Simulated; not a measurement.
IK, triplet, at the geometry of the source list (a higher spin typed on purpose: for a closed-shell molecule this is an excited state) (all electrons, no relativity); CAM-B3LYP/3-21G.

A correct input:

The input:
Input:
```yaml
crystal:
  periodic: [false, false, false]
  atoms:
    - {symbol: K, position_ang: [-1.05890000, -0.75220000, -0.90220000]}
    - {symbol: I, position_ang: [1.05890000, 0.75220000, 0.90220000]}
basis:
  gaussian:
    orbitals: 3-21G.json
hamiltonian:
  xc: cam_b3lyp
magnetization: {spin_polarized: true, initial_magnetization: 2}
```
The basis file holds 3-21G in the JSON format of the Basis Set Exchange.

It converges to -7487.66925 Eh.

Edit:
```diff
   xc: cam_b3lyp
+total_charge: 1
 magnetization: {spin_polarized: true, initial_magnetization: 2}
```

### Question
What happens when this is run?

### Answer
The charge was typed as 1. The program stops before any SCF cycle: `Error: a molecule whose nuclei and cores have a total charge of 72 cannot have a net charge of 1 together with 2 unpaired electrons`.

Edit:
```diff
   xc: cam_b3lyp
-magnetization: {spin_polarized: true, initial_magnetization: 2}
```

### Question
What does the program do after this edit?

### Answer
The magnetization block was left out for an open shell. The run ends without an error, but with the wrong result: -7487.79267 Eh against -7487.66925 Eh for the correct input (-77.4 kcal/mol). Signs: <S^2> 0.00 in place of 2.00.

Edit:
```diff
 magnetization: {spin_polarized: true, initial_magnetization: 2}
+total_charge: 0.5
```

### Question
What does the program do after this edit?

### Answer
The charge isn't a whole number. The program stops before any SCF cycle: `Error: invalid value for 'total_charge': a molecule in open space takes a whole number`.

Edit:
```diff
 crystal:
-  periodic: [false, false, false]
+  periodic: [true, true, true]
   atoms:
```

### Question
Predict the outcome of the edited job.

### Answer
periodic was left true beside a Gaussian basis. The program stops before any SCF cycle: `Error: YAML parse error: error: line 2 column 3: crystal: missing field 'lattice' (a structure is typed as 'lattice' and 'atoms', a molecule's as 'atoms' in Å alone, or read from a run's directory, 'checkpoint')`.
